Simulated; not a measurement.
Two isomers of C3H4Se: A = `C=C=C[SeH]`, B = `C#C[Se]C`.

Isolated molecules relaxed with PBE0-D4/def2-TZVP; ΔE leaves out vibrations. CCSD(T)/CBS is the MP2 limit (def2-TZVPP, def2-QZVPP) plus CCSD(T) − MP2 in def2-TZVPP, frozen cores. DFT in def2-TZVPP. B3LYP here is the variant with VWN-RPA as its local correlation; programs differ in this. For Se outer-core shells are correlated without core-valence functions, which leaves a few kJ/mol of doubt a bond. Scalar relativity is left out up to krypton. One conformer a species, not always the lowest.

(1) Which isomer does CCSD(T)/CBS put lower? Give the gap. (Best estimate.)

(2) Give E(B) − E(A) in kcal/mol with CCSD(T)/def2-SVP, LDA (SPW92), r2SCAN-D4, CCSD(T)/def2-TZVPP, B3LYP, B2PLYP, PBE0-D4. (Best estimate.)

(3) Does the order hold for the free energy at 298.15 K (harmonic terms from PBE0-D4)? (Best estimate.)

Largest T1 diagnostic: 0.011.

Results:

(1) The calculation gave: A, by 1.7 kcal/mol.

(2) The program gave: CCSD(T)/def2-SVP 5.4, LDA (SPW92) 9.3, r2SCAN-D4 6.2, CCSD(T)/def2-TZVPP 1.8, B3LYP 6.0, B2PLYP 2.7, PBE0-D4 6.0. None reverses the order clearly.

(3) Computed: Yes: G(B) − G(A) = +3.0 kcal/mol, for one conformer each.

In def2-TZVPP, CCSD(T) changes the Hartree–Fock value by −1.0 kcal/mol (the triples alone add −0.0 kcal/mol) and MP2 changes it by −4.7 kcal/mol. From BLYP to BHLYP (50 % exact exchange), in def2-TZVPP and without D4, E(B) − E(A) moves by −1.7 kcal/mol.

Wall times of runs on species here (8 atoms): PBE0-D4/def2-TZVPP single point (2 runs), 3.4 to 3.5 s each; CCSD(T)/def2-SVP single point (2 runs), 6 to 6.5 s each; PBE0-D4/def2-TZVP relaxation (2 runs), 24 to 80 s each; PBE0-D4/def2-TZVP vibrational analysis (2 runs), 2.3 to 2.4 min each. They ran on 2 threads of Arm Neoverse V1. The hosts were shared with other jobs. The program was a development build.
